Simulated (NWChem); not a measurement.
Species: InPH$_{6}$; SMILES of its parts P.[InH3]

```xyz
8

In     0.0000     0.0000     0.7504
H      1.2067     1.2445     0.9005
H     -1.6811     0.4228     0.9005
H      0.4744    -1.6672     0.9005
P      0.0000     0.0000    -2.0756
H      1.1965    -0.2964    -2.7793
H     -0.3416     1.1844    -2.7793
H     -0.8550    -0.8880    -2.7793
```
Atoms are numbered in this order, from 1.

Computed with NWChem. Medium grid unless said otherwise, to which SCAN and Minnesota functionals are sensitive. All runs use the structure optimised with PBE0/def2-SVP. def2 effective core potentials on In; no spin-orbit coupling. Hybrids' shares of exact exchange are those that their runs print; pure functionals count as 0. The functionals differ in more than this share.

| row | share of exact exchange | highest occupied level (eV) |
|---|---|---|
| PBE/def2-TZVP | 0.00 | -6.43 |
| OLYP/def2-TZVP | 0.00 | -6.25 |
| B3LYP/def2-TZVP | 0.20 | -7.42 |
| B97-2/def2-TZVP | 0.21 | -7.36 |
| M06/def2-TZVP | 0.27 | -7.56 |
| MN15/def2-TZVP | 0.44 | withheld |

Question: Fit a straight line of the last column on the one before it, predict the withheld value, and compare with the run.

Answer: 
1. Means of the 5 shown rows: x = 0.136, y = -7.004. Slope Σ(x − x̄)(y − ȳ)/Σ(x − x̄)² = -0.3081/0.06452 = -4.775; intercept -6.355.
2. The shown rows scatter about the line by 0.085 (root mean square); the largest residual is -0.11, at B3LYP/def2-TZVP.
3. At x = 0.44 (MN15/def2-TZVP; beyond the shown range) the line gives -8.46.
4. The run gives -8.30, +0.16 from the line, 1.9 times the scatter.
